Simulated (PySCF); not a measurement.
Highest harmonic wavenumber (cm⁻¹) of eight silicon and germanium compounds: PBE-D3(BJ) beside r2SCAN-D4, computed with PySCF for isolated molecules in the bases named; differences from unrounded values. The eight are the first of their class met in an unordered collection, after screening for sound electronic states; none was chosen by its value. Each level has its own optimised geometry.

```tsv
molecule	basis	r2SCAN-D4
F₂H₅NOSi₂, SMILES N[SiH2]O[SiH](F)F	def2-SVP	3682
CH10FNSi3, SMILES [SiH3]N[SiH2]C[SiH2]F	def2-SVP	3580
CH4FNOSi2, SMILES F[Si@H]1N=CO[SiH2]1	def2-SVP	3116
CH9N3Si, SMILES NC[SiH](N)N	def2-SVP	3695
Si(H)(F)2(OMe) (CH4F2OSi), SMILES F[SiH](F)OC	def2-SVP	3146
C₂H₉FOSi₂, SMILES C[Si@H](O)[C@H](F)[SiH3]	def2-SVP	3886
N-(methylaminosilyl)ethanamine (C3H12N2Si), SMILES CCN[SiH2]NC	def2-SVP	3586
C₃H₉NSi, SMILES C(/[SiH2]C)=N\C	def2-SVP	3156
```

Question: Estimate the PBE-D3(BJ) values and say how PBE-D3(BJ) differs from r2SCAN-D4 over the set. (The exact figures need the calculation; the answer reports its results.)

Answer: 
```tsv
molecule	PBE-D3(BJ)	difference
F₂H₅NOSi₂, SMILES N[SiH2]O[SiH](F)F	3586	-96
CH10FNSi3, SMILES [SiH3]N[SiH2]C[SiH2]F	3499	-80
CH4FNOSi2, SMILES F[Si@H]1N=CO[SiH2]1	3036	-80
CH9N3Si, SMILES NC[SiH](N)N	3597	-98
Si(H)(F)2(OMe) (CH4F2OSi), SMILES F[SiH](F)OC	3064	-83
C₂H₉FOSi₂, SMILES C[Si@H](O)[C@H](F)[SiH3]	3766	-121
N-(methylaminosilyl)ethanamine (C3H12N2Si), SMILES CCN[SiH2]NC	3508	-78
C₃H₉NSi, SMILES C(/[SiH2]C)=N\C	3092	-64
```
PBE-D3(BJ) lies below r2SCAN-D4 in 8 and above it in 0 of the eight; the mean signed difference is -88 and the largest -121 cm⁻¹.
